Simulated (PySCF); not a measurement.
Dipole moment of molecules with a metal or metalloid centre, at PBE and at B3LYP.

Values in D, from PySCF. Where two bases are given, the first is that of PBE. B3LYP is a level with its own limits.

```tsv
system	basis	PBE	B3LYP	PBE − B3LYP
Al(Br)2(OH) singlet	def2-TZVP	2.09	2.15	-0.06
[CH3][Ge]([CH3])([CH3])[SiH2]F singlet	def2-SVP	1.87	1.94	-0.07
Ga(F)(SiH3)2 singlet	def2-TZVP	2.08	2.26	-0.18
In(OH)3(NH3) singlet	def2-TZVP	3.09	3.04	0.05
Si(Cl)(OH) singlet	def2-TZVP	2.49	2.65	-0.15
Sn(H)2(Et)(OEt) singlet	def2-SVP	1.38	1.47	-0.09
Al(Cl)(Br)(Et) singlet	def2-TZVP	2.12	2.13	-0.01
Be(OMe)(OSiH3) singlet	def2-TZVP	1.49	1.45	0.04
B(H)(OH)(OSiH3) singlet	def2-TZVP	1.51	1.53	-0.02
Al(F)(OH)(SH) singlet	def2-TZVP	1.74	1.75	-0.01
Sn(H)2(OH)(NH2) singlet	def2-TZVP	0.83	0.98	-0.15
Si(H)2(Br)(NH2) singlet	def2-TZVP	2.16	2.13	0.03
Si(OAc)(OH)2(OMe) singlet	def2-SVP	1.38	1.41	-0.04
Al(H)(Me)(OH) singlet	def2-TZVP	0.52	0.63	-0.11
Sn(H)2(F)2 singlet	def2-TZVP	3.33	3.55	-0.22
C[Si](C)(C)[S][Al]([OH])[OH] singlet	def2-SVP	2.01	2.01	0.00
Se(Me)(OSiH3) singlet	def2-TZVP	1.65	1.72	-0.07
Mg(H)(NH2) singlet	def2-TZVP	0.82	0.78	0.04
F[SiH2]c1ccc([SiH](F)F)cc1 singlet	def2-SVP	1.94	2.12	-0.18
Ga(Cl)2(GeH3) singlet	def2-TZVP	2.71	2.80	-0.10
Ga(NHMe)3 singlet	def2-SVP	0.52	0.58	-0.05
Si(F)3(nBu) singlet	def2-SVP	3.08	3.22	-0.14
[OH][Al]([OH])[Si](Cl)(Cl)Cl singlet	def2-TZVP	4.19	4.40	-0.22
Ga(Me)2(OH)(NH3) singlet	def2-TZVP	3.19	3.17	0.02
```

Task: What do these rows say about the size and sign of the difference from B3LYP?

Result: The mean difference from B3LYP is -0.07 D (median -0.06) and the mean absolute one 0.09 D (median 0.06); PBE lies above in 5 and below in 19 of 24 cases. It is closest for C[Si](C)(C)[S][Al]([OH])[OH] singlet (0.00), Al(F)(OH)(SH) singlet (-0.01), Al(Cl)(Br)(Et) singlet (-0.01) and furthest off for Sn(H)2(F)2 singlet (-0.22), [OH][Al]([OH])[Si](Cl)(Cl)Cl singlet (-0.22), Ga(F)(SiH3)2 singlet (-0.18).
